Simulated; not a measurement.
## Nudged elastic band run: ClF2GeH3

Input:

```yaml
crystal:
  periodic: [false, false, false]
  atoms:
    - { symbol: Ge, position_ang: [0.383643, 0.075665, 0.075335] }
    - { symbol: Cl, position_ang: [0.774016, -0.04777, 2.155444] }
    - { symbol: F, position_ang: [1.878986, -0.103959, -0.753085] }
    - { symbol: H, position_ang: [-0.311176, 1.356919, -0.356894] }
    - { symbol: F, position_ang: [-0.542559, -1.300704, -0.380488] }
    - { symbol: H, position_ang: [-2.66617, -0.319204, 0.904655] }
    - { symbol: H, position_ang: [-2.70654, 0.232953, 1.426634] }
basis:
  gaussian: { orbitals: def2-SVP }
hamiltonian:
  xc: pbe0
  dispersion: d4
neb:
  order_check: false
  images: 7
  f_tol: 0.03
  max_iterations: 60
  final_atoms:
    - { symbol: Ge, position_ang: [-0.70818191, -0.12959104, -0.38784644] }
    - { symbol: Cl, position_ang: [-0.46053084, 0.91916238, 2.87035317] }
    - { symbol: F, position_ang: [0.60131371, -0.79733794, 0.56160115] }
    - { symbol: H, position_ang: [-0.43411521, 1.35780255, -0.57865957] }
    - { symbol: F, position_ang: [-0.51270755, -0.90056717, -1.92316613] }
    - { symbol: H, position_ang: [-2.01892727, -0.62295797, 0.21388269] }
    - { symbol: H, position_ang: [0.34334908, 0.06738919, 2.31543613] }
  initial_path:
    images:
      - { positions_ang: [[0.383643, 0.075665, 0.075335], [0.774016, -0.04777, 2.155444], [1.878986, -0.103959, -0.753085], [-0.311176, 1.356919, -0.356894], [-0.542559, -1.300704, -0.380488], [-2.66617, -0.319204, 0.904655], [-2.70654, 0.232953, 1.426634]] }
      - { positions_ang: [[0.28780726, 0.0545448, 0.05652522], [0.58044, -0.03719996, 2.25910642], [1.80533166, -0.08752054, -0.70453977], [-0.41002597, 1.33476851, -0.39715027], [-0.61080641, -1.31700198, -0.42479975], [-2.43841398, -0.23347652, 0.82422941], [-2.40413255, 0.1797857, 1.45822975]] }
      - { positions_ang: [[0.19197153, 0.0334246, 0.03771545], [0.386864, -0.02662992, 2.36276884], [1.73167732, -0.07108209, -0.65599455], [-0.50887594, 1.31261803, -0.43740655], [-0.67905382, -1.33329996, -0.4691115], [-2.21065797, -0.14774905, 0.74380382], [-2.10172511, 0.12661839, 1.48982549]] }
      - { positions_ang: [[0.09613579, 0.0123044, 0.01890567], [0.19328799, -0.01605988, 2.46643126], [1.65802298, -0.05464363, -0.60744932], [-0.60772591, 1.29046754, -0.47766282], [-0.74730124, -1.34959794, -0.51342325], [-1.98290195, -0.06202157, 0.66337822], [-1.79931766, 0.07345109, 1.52142124]] }
      - { positions_ang: [[0.00030005, -0.00881581, 9.59e-05], [-0.00028801, -0.00548984, 2.57009368], [1.58436864, -0.03820518, -0.55890409], [-0.70657588, 1.26831706, -0.5179191], [-0.81554865, -1.36589593, -0.557735], [-1.75514593, 0.02370591, 0.58295263], [-1.49691022, 0.02028378, 1.55301699]] }
      - { positions_ang: [[-0.17682044, -0.03900961, -0.09688969], [-0.11534872, 0.22567322, 2.64515855], [1.3386049, -0.22798837, -0.27877778], [-0.63846071, 1.29068843, -0.53310422], [-0.73983837, -1.24956374, -0.89909278], [-1.82109127, -0.13796006, 0.49068515], [-1.03684539, 0.03206014, 1.74362177]] }
      - { positions_ang: [[-0.35394093, -0.06920342, -0.19387527], [-0.23040942, 0.45683627, 2.72022342], [1.09284117, -0.41777156, 0.00134853], [-0.57034555, 1.31305981, -0.54828934], [-0.6641281, -1.13323155, -1.24045057], [-1.8870366, -0.29962603, 0.39841766], [-0.57678057, 0.04383649, 1.93422656]] }
      - { positions_ang: [[-0.53106142, -0.09939723, -0.29086086], [-0.34547013, 0.68799933, 2.7952883], [0.84707744, -0.60755475, 0.28147484], [-0.50223038, 1.33543118, -0.56347445], [-0.58841783, -1.01689936, -1.58180835], [-1.95298194, -0.461292, 0.30615017], [-0.11671575, 0.05561284, 2.12483135]] }
      - { positions_ang: [[-0.70818191, -0.12959104, -0.38784644], [-0.46053084, 0.91916238, 2.87035317], [0.60131371, -0.79733794, 0.56160115], [-0.43411521, 1.35780255, -0.57865957], [-0.51270755, -0.90056717, -1.92316613], [-2.01892727, -0.62295797, 0.21388269], [0.34334908, 0.06738919, 2.31543613]] }
```

Launched with:

```bash
$ dft run input.yaml --threads 2 --pin off --max-ram 3072MiB --backend cpu --events-out ev --progress --plain --runs-dir out
```

Output, in part (warnings, iteration lines, the closing report on the highest movable image, with atoms numbered from 0):

```
NEB end point (image 0): max|allowed force component| = 9.839e-3 eV/Å (the criterion of neb.relax_end_points is 1.000e-2)
NEB end point (image 8): max|allowed force component| = 2.172e-2 eV/Å (the criterion of neb.relax_end_points is 1.000e-2)
NEB iter   1: max|band force component| = 2.501e1 eV/Å  barrier→ = 7.8365 eV  barrier← = 7.5351 eV  Δτ_max = 0.2000 Å  (230 SCF iters)
NEB iter   2: max|band force component| = 6.144e0 eV/Å  barrier→ = 2.3586 eV  barrier← = 2.0572 eV  Δτ_max = 0.2000 Å  (215 SCF iters)
NEB iter   3: max|band force component| = 2.818e0 eV/Å  barrier→ = 2.0189 eV  barrier← = 1.7175 eV  Δτ_max = 0.1917 Å  (203 SCF iters)
NEB iter   4: max|band force component| = 1.206e0 eV/Å  barrier→ = 2.2978 eV  barrier← = 1.9964 eV  Δτ_max = 0.2000 Å  (211 SCF iters)
NEB iter   5: max|band force component| = 1.530e0 eV/Å  barrier→ = 1.9721 eV  barrier← = 1.6707 eV  Δτ_max = 0.1024 Å  (207 SCF iters)
NEB iter   6: max|band force component| = 6.246e-1 eV/Å  barrier→ = 1.6512 eV  barrier← = 1.3498 eV  Δτ_max = 0.1902 Å  (200 SCF iters)
NEB iter   7: max|band force component| = 6.587e-1 eV/Å  barrier→ = 1.6097 eV  barrier← = 1.3083 eV  Δτ_max = 0.1019 Å  (203 SCF iters)
NEB iter   8: max|band force component| = 1.059e0 eV/Å  barrier→ = 1.5420 eV  barrier← = 1.2406 eV  Δτ_max = 0.0500 Å  (203 SCF iters)
NEB iter   9: max|band force component| = 9.079e-1 eV/Å  barrier→ = 1.5506 eV  barrier← = 1.2492 eV  CI = image 4  Δτ_max = 0.1012 Å  (203 SCF iters)
NEB iter  10: max|band force component| = 1.129e0 eV/Å  barrier→ = 1.7564 eV  barrier← = 1.4550 eV  CI = image 4  Δτ_max = 0.1013 Å  (202 SCF iters)
NEB iter  11: max|band force component| = 8.558e-1 eV/Å  barrier→ = 1.9327 eV  barrier← = 1.6313 eV  CI = image 4  Δτ_max = 0.1941 Å  (196 SCF iters)
NEB iter  12: max|band force component| = 1.133e0 eV/Å  barrier→ = 2.0738 eV  barrier← = 1.7724 eV  CI = image 4  Δτ_max = 0.0944 Å  (205 SCF iters)
NEB iter  13: max|band force component| = 4.102e-1 eV/Å  barrier→ = 2.0425 eV  barrier← = 1.7411 eV  CI = image 4  Δτ_max = 0.0689 Å  (196 SCF iters)
NEB iter  14: max|band force component| = 2.068e-1 eV/Å  barrier→ = 2.0351 eV  barrier← = 1.7337 eV  CI = image 4  Δτ_max = 0.0548 Å  (200 SCF iters)
NEB iter  15: max|band force component| = 1.909e-1 eV/Å  barrier→ = 2.0317 eV  barrier← = 1.7303 eV  CI = image 4  Δτ_max = 0.0524 Å  (206 SCF iters)
NEB iter  16: max|band force component| = 1.538e-1 eV/Å  barrier→ = 2.0286 eV  barrier← = 1.7272 eV  CI = image 4  Δτ_max = 0.0509 Å  (196 SCF iters)
NEB iter  17: max|band force component| = 8.520e-2 eV/Å  barrier→ = 2.0260 eV  barrier← = 1.7246 eV  CI = image 4  Δτ_max = 0.0626 Å  (199 SCF iters)
NEB iter  18: max|band force component| = 6.959e-2 eV/Å  barrier→ = 2.0229 eV  barrier← = 1.7215 eV  CI = image 4  Δτ_max = 0.0597 Å  (189 SCF iters)
NEB iter  19: max|band force component| = 5.136e-2 eV/Å  barrier→ = 2.0202 eV  barrier← = 1.7188 eV  CI = image 4  Δτ_max = 0.0300 Å  (200 SCF iters)
NEB iter  20: max|band force component| = 5.269e-2 eV/Å  barrier→ = 2.0180 eV  barrier← = 1.7166 eV  CI = image 4  Δτ_max = 0.0150 Å  (188 SCF iters)
NEB iter  21: max|band force component| = 4.220e-2 eV/Å  barrier→ = 2.0168 eV  barrier← = 1.7154 eV  CI = image 4  Δτ_max = 0.0150 Å  (176 SCF iters)
NEB iter  22: max|band force component| = 2.648e-2 eV/Å  barrier→ = 2.0158 eV  barrier← = 1.7144 eV  CI = image 4  Δτ_max = 0.0150 Å  (178 SCF iters)
NEB iter  23: max|band force component| = 3.122e-2 eV/Å  barrier→ = 2.0150 eV  barrier← = 1.7136 eV  CI = image 4  Δτ_max = 0.0300 Å  (31 SCF iters)
NEB iter  24: max|band force component| = 4.844e-2 eV/Å  barrier→ = 2.0138 eV  barrier← = 1.7124 eV  CI = image 4  Δτ_max = 0.0300 Å  (196 SCF iters)
NEB iter  25: max|band force component| = 5.425e-2 eV/Å  barrier→ = 2.0133 eV  barrier← = 1.7119 eV  CI = image 4  Δτ_max = 0.0300 Å  (193 SCF iters)
NEB iter  26: max|band force component| = 6.495e-2 eV/Å  barrier→ = 2.0132 eV  barrier← = 1.7118 eV  CI = image 4  Δτ_max = 0.0598 Å  (176 SCF iters)
NEB iter  27: max|band force component| = 4.687e-2 eV/Å  barrier→ = 2.0132 eV  barrier← = 1.7118 eV  CI = image 4  Δτ_max = 0.0594 Å  (177 SCF iters)
NEB iter  28: max|band force component| = 4.510e-2 eV/Å  barrier→ = 2.0132 eV  barrier← = 1.7118 eV  CI = image 4  Δτ_max = 0.0599 Å  (174 SCF iters)
NEB iter  29: max|band force component| = 3.604e-2 eV/Å  barrier→ = 2.0132 eV  barrier← = 1.7118 eV  CI = image 4  Δτ_max = 0.0599 Å  (167 SCF iters)
NEB iter  30: max|band force component| = 3.441e-2 eV/Å  barrier→ = 2.0132 eV  barrier← = 1.7117 eV  CI = image 4  Δτ_max = 0.0599 Å  (163 SCF iters)
NEB iter  31: max|band force component| = 2.511e-2 eV/Å  barrier→ = 2.0132 eV  barrier← = 1.7117 eV  CI = image 4  Δτ_max = 0.0000 Å  (337 SCF iters)
Total energy: -74491.99551438 eV, -2737.5303426654 hartree
Atom 0 at    -0.286670     0.077686    -0.029371 Å, force     0.000120    -0.000408    -0.001585 eV/Å
Atom 1 at    -0.063030     0.867903     2.305308 Å, force     0.000232     0.000341     0.000952 eV/Å
Atom 2 at     1.272090    -0.632397     0.050963 Å, force     0.000129     0.000251    -0.000039 eV/Å
Atom 3 at    -0.506098     1.489823    -0.540754 Å, force     0.000204     0.000074     0.000029 eV/Å
Atom 4 at    -0.968998    -0.925222    -1.280555 Å, force     0.000011     0.000077     0.000229 eV/Å
Atom 5 at    -1.510593    -0.745068     0.931141 Å, force    -0.000301    -0.000174     0.000431 eV/Å
Atom 6 at    -1.126500    -0.238825     1.634869 Å, force    -0.000394    -0.000161    -0.000017 eV/Å
Dipole moment:    -0.367463     0.217407    -0.036153 e Å
```

The run converged. The band force fell under the threshold earlier too, but the program's further tests of the path sent the band on. Neighbouring images differ by up to 1.4 eV, so the band resolves the path poorly. A vibrational analysis at the climbing image gives one clearly imaginary mode, 978i cm⁻¹: a first-order saddle point. The orbitals stay closed-shell, which can raise the energy where a bond breaks towards radicals; this wasn't checked here.

Final band (atoms are numbered from 1 in the order of the input):

```
image  path coordinate (Å)  energy (eV)  Ge1–Cl2 (Å)  H6–H7 (Å)  Ge1–H6 (Å)
    0                 0.00         0.00         2.12       0.76        3.19
    1                 1.18         0.00         2.12       0.76        3.48
    2                 2.35         0.04         2.12       0.76        3.42
    3                 3.52         0.58         2.16       0.76        2.59
    4                 4.69         2.01         2.47       0.95        1.76
    5                 5.55         0.74         3.03       1.61        1.55
    6                 6.40         0.48         3.33       2.42        1.53
    7                 7.26         0.40         3.37       2.93        1.53
    8                 8.11         0.30         3.43       3.24        1.52
```

The run took 7.3 min on 2 threads of Arm Neoverse V1, with other jobs on the host, peak memory 0.23 GiB.
